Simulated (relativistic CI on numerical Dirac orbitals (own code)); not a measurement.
## Electric-dipole transitions in Cn100+

These numbers are calculated, not measured: Dirac-Coulomb-Breit CI, orbitals from a KLI potential per configuration, QED by a radiative potential, unscaled Slater integrals (own radial code, finite nucleus).

Configuration list (outside the closed core [Ne]): 3s2, 3s 3p, 3p2, 3s 3d, 3d2, 3p 3d, 3p 4s, 3s 4s, 3d 4s, 3s 4p, 3s 4d, 3s 4f, 3s 5s, 3s 5p, 4s2, 3s 5d. Levels of other configurations are missing.

| λ vac (Å) | Lower | Upper | A (s⁻¹) | gf | Branching (%) |
| --- | --- | --- | --- | --- | --- |
| 1.5780 | 3s 3p 3P°_2 [5] | 3s 4d 3D_3 [46] | 7.25e+14 | 1.89e+00 | 99.7 |
| 1.5901 | 3s 3p 1P°_1 [6] | 3s 4d 1D_2 [47] | 6.48e+14 | 1.23e+00 | 88.5 |
| 1.6306 | 3p2 1D_2 [7] | 3s 4f 3F°_3 [49] | 5.35e+14 | 1.49e+00 | 32.9 |
| 1.6391 | 3s 3d 3D_1 [9] | 3s 4f 3F°_2 [48] | 1.33e+15 | 2.67e+00 | 82.0 |
| 1.6468 | 3s 3d 3D_2 [10] | 3s 4f 3F°_3 [49] | 9.63e+14 | 2.74e+00 | 59.3 |
| 1.7427 | 3s 3d 3D_3 [13] | 3s 4f 3F°_4 [50] | 1.49e+15 | 6.12e+00 | 99.3 |
| 1.7477 | 3s 3d 1D_2 [14] | 3s 4f 1F°_3 [51] | 1.42e+15 | 4.56e+00 | 94.8 |
| 2.0268 | 3p 3d 3F°_4 [25] | 3d 4s 3D_3 [60] | 3.18e+14 | 1.37e+00 | 52.1 |
| 2.0277 | 3s 3p 3P°_2 [5] | 3s 4s 3S_1 [36] | 4.19e+14 | 7.75e-01 | 66.5 |
| 3.6176 | 3p 3d 3F°_2 [11] | 3d2 3F_2 [23] | 1.14e+14 | 1.12e+00 | 51.2 |
| 3.6178 | 3s 3p 3P°_1 [3] | 3s 3d 3D_2 [10] | 2.49e+14 | 2.44e+00 | 100.0 |
| 3.6288 | 3s 3p 3P°_0 [2] | 3s 3d 3D_1 [9] | 9.90e+13 | 5.86e-01 | 78.8 |
| 3.6376 | 3s 3p 3P°_2 [5] | 3p2 3P_2 [17] | 1.48e+14 | 1.47e+00 | 50.5 |
| 3.6391 | 3p2 3P_1 [8] | 3p 3d 3P°_1 [21] | 1.22e+14 | 7.26e-01 | 46.8 |
| 3.6408 | 3p2 1D_2 [7] | 3p 3d 3D°_2 [19] | 1.25e+14 | 1.24e+00 | 48.3 |
| 3.6464 | 3p2 3P_0 [4] | 3p 3d 3D°_1 [12] | 1.50e+14 | 8.97e-01 | 99.8 |
| 3.6466 | 3s 3d 3D_3 [13] | 3p 3d 3D°_3 [27] | 8.22e+13 | 1.15e+00 | 55.4 |
| 3.6486 | 3p 3d 3F°_3 [16] | 3d2 1G_4 [31] | 1.07e+14 | 1.93e+00 | 97.2 |
| 3.6496 | 3s 3p 3P°_0 [2] | 3p2 3P_1 [8] | 7.57e+13 | 4.53e-01 | 55.5 |
| 3.6539 | 3s 3d 1D_2 [14] | 3p 3d 1P°_1 [28] | 1.51e+14 | 9.06e-01 | 97.3 |
| 3.6589 | 3s2 1S_0 [1] | 3s 3p 1P°_1 [6] | 1.98e+14 | 1.19e+00 | 99.8 |
| 3.6678 | 3s 3p 1P°_1 [6] | 3p2 1S_0 [18] | 2.91e+14 | 5.86e-01 | 99.9 |
| 3.6787 | 3s 3d 3D_1 [9] | 3p 3d 3D°_2 [19] | 8.84e+13 | 8.96e-01 | 34.2 |
| 3.6928 | 3p 3d 3D°_1 [12] | 3d2 3F_2 [23] | 1.09e+14 | 1.11e+00 | 48.7 |
| 3.6985 | 3s 3d 3D_3 [13] | 3p 3d 3F°_4 [25] | 1.42e+14 | 2.61e+00 | 99.8 |
| 3.7057 | 3s 3d 3D_2 [10] | 3p 3d 3F°_3 [20] | 2.46e+14 | 3.55e+00 | 98.9 |
| 3.7059 | 3s 3p 1P°_1 [6] | 3p2 3P_2 [17] | 1.45e+14 | 1.49e+00 | 49.4 |
| 3.7096 | 3s 3d 1D_2 [14] | 3p 3d 1D°_2 [26] | 1.14e+14 | 1.17e+00 | 75.8 |
| 9.0312 | 3s 4s 3S_1 [36] | 3s 4p 3P°_2 [42] | 3.43e+13 | 2.10e+00 | 30.4 |
| 13.585 | 3s 3p 3P°_2 [5] | 3s 3d 3D_3 [13] | 2.88e+12 | 5.57e-01 | 99.9 |

Terms are leading LS components. Brackets give the number of a level in order of energy, since labels repeat. The list gives strong lines, with weight on those to low levels, without lines whose two gauges differ by over a factor of 2.5. Levels whose partners in the same complex of configurations lie outside the list can be far off, and so can their lines. Rates are taken at the computed energies, electric ones in the length gauge.

At this charge energies of transitions that change n are usually good to better than 1 %, and those within a shell (Δn = 0) to a few per cent.

LS names give the leading component of a level, which can be under half, so a name can repeat, a term be missing and a line seem to break the LS rules.

Run time: the calculation behind this took 1.2 s (wall time) on one thread (processor not recorded).
